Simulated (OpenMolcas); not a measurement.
**Pa4+ in a ligand field**

Pa4+ with 6 ligands (fluoride) in octahedral coordination (Oh) at 2.21 Å. A charge of +0.333 e stands 2.6 Å behind each ligand. Ligand basis ANO-RCC-VDZP.

* Program: OpenMolcas
* Method: SS-CASPT2, IPEA 0.25 Eh, imaginary shift 0.1 Eh (closed shells correlated: 6s 6p and the ligand valence shells)
* Basis: ANO-RCC-VDZP [8s7p5d3f1g]
* Scalar Hamiltonian: DKH2, point nucleus
* Active space: 1 electron in 7 orbitals (5f)
* State averaging: 2S+1 = 2 odd, 7 roots
* Spin-orbit coupling: RASSI with atomic mean-field integrals over the reference wave functions

The lowest spin-free states (labels of O, the rotations of Oh), above the lowest:

| State | Degeneracy | E (cm-1) | Free-ion L (%) |
| --- | --- | --- | --- |
| 2A2 | 1 | 0 | F (100) |
| 2T2 | 3 | 2380 | F (100) |
| 2T1 | 3 | 7330 | F (100) |

The lowest levels with spin-orbit coupling:

| E (cm-1) | Degeneracy | Label | 2S+1 | J | |mJ| (%) | g |
| --- | --- | --- | --- | --- | --- | --- |
| 0 | 2 | Γ7 | 2 | 2.62 | 3/2 (81) | 0.96 0.96 0.96 |
| 3400 | 4 | Γ8 | 2 | 2.69 | 1/2 (45) |  |
| 6070 | 2 | Γ7 | 2 | 3.53 | 5/2 (73) | 2.93 2.93 2.93 |
| 10150 | 4 | Γ8 | 2 | 3.33 | 3/2 (33) |  |
| 11870 | 2 | Γ6 | 2 | 3.42 | 1/2 (59) | 2.49 2.49 2.49 |

Powder χT (cm3 K/mol): 0.0871 at 2 K, 0.0893 at 10 K, 0.1 at 50 K, 0.114 at 100 K, 0.141 at 200 K, 0.169 at 300 K. The effective moment at 300 K is 2.828 √(χT) = 1.16 μB.

Hund's rules give f1 the level 2F5/2 with g = 0.857, so an isolated free-ion multiplet has χT = g² J(J+1) / 8 = 0.804 cm3 K/mol. The computed 0.169 at 300 K differs by -79 %, through the field's splitting, the mixing of terms and any other multiplet in reach.

Stevens parameters of the J = 5/2 multiplet, which is 3402 cm-1 wide (cm-1, z along the main axis): B40 = 8.853e+00, B44 = 5.106e+01.

Roots that are degenerate in the reference are averaged as groups; the widest CASPT2 spread within a group is 310 cm-1 (the 3-fold group of multiplicity 2 near 7330 cm-1 above the lowest state of its run). Shifts and gaps below about the spread of the groups concerned are not significant. Over all roots computed the reference weight is 0.71; a low but even weight reflects the number of correlated electrons. Splittings of an f shell from a small cluster at a set distance can be off by tens of per cent, mostly too small. No measured value stands beside these numbers; the geometry is a model, was not optimised and need not be the one that this ion takes.

Cost: the OpenMolcas run behind this (7 atoms in its input) took 28 s on one thread of Arm Neoverse V1. The command was `OMP_NUM_THREADS=1 MOLCAS_MEM=2457 MOLCAS_PROJECT=a pymolcas a.inp > a.log`. The host was shared, so the time is rough.
